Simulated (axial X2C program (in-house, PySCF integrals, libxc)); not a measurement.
Curves of PdAt by EOM-IP-CCSD

Computed with an axial X2C code built on PySCF integrals: two-component X2C with atomic mean-field Coulomb and Gaunt terms, Gaussian nuclei, basis At dyall-acv3z, Pd dyall-acv3z with contracted cores.

Energies in eV from the lowest point of the lowest state; states are followed by energy order within each Ω. Reference: PdAt⁻, 18 electrons correlated in 84 virtual spinors with an MP2 remainder; levels at this size can be off by some tenths of an eV. Masses 209.987 and 105.903 u.

```
R (Å)  (1)Ω=3/2  (1)Ω=1/2  (2)Ω=1/2  (1)Ω=5/2
2.433    0.0702    0.3051    0.8436    0.9608
2.538    0.0000    0.1734    0.6957    0.7603
2.644    0.0445    0.1694    0.6769    0.7102
2.763    0.1763    0.2594    0.7611    0.7740
2.882    0.3549    0.4092    0.9127    0.9184
3.041    0.6122    0.6446    1.1711    1.1847
```

Task: Fit the curves (1)Ω=3/2, (1)Ω=1/2, (2)Ω=1/2, (1)Ω=5/2 near their minima.

Result: At EOM-IP-CCSD from PdAt⁻ (the fit fixes ωe to about one per cent; ωe of higher roots by this method can be off by ten per cent):

```tsv
state	Te (cm⁻¹)	Re (Å)	ωe (cm⁻¹)
(1)Ω=3/2	0	2.543	195.6
(1)Ω=1/2	1280	2.594	186.0
(2)Ω=1/2	5420	2.608	185.9
(1)Ω=5/2	5730	2.636	188.8
```

For PdAt⁻ at CCSD, and between the minima:

Re = 2.640 Å, ωe = 148.9 cm⁻¹; removing the electron costs 2.197 eV without zero-point terms.

T1 of the reference reaches 0.019 (Lee–Taylor). Curves followed by order can swap character. Number of frozen shells: At 5 s, 4 p, 3 d, 1 f; Pd 4 s, 3 p, 1 d. Roots with under 60 % one-particle weight at any point are counted in the labels but not shown, and the list ends where the roots sought for some Ω run out; states that need a further excitation are missing and may lie low or lowest. Curves with a minimum but no constants failed the fit check.

Timing: 7 timed runs behind this (inputs of 2 atoms) took 16 s to 3.8 min of wall time each (median 23 s), on one thread of Arm Neoverse V1. The hosts were shared with other jobs, which can slow a run.
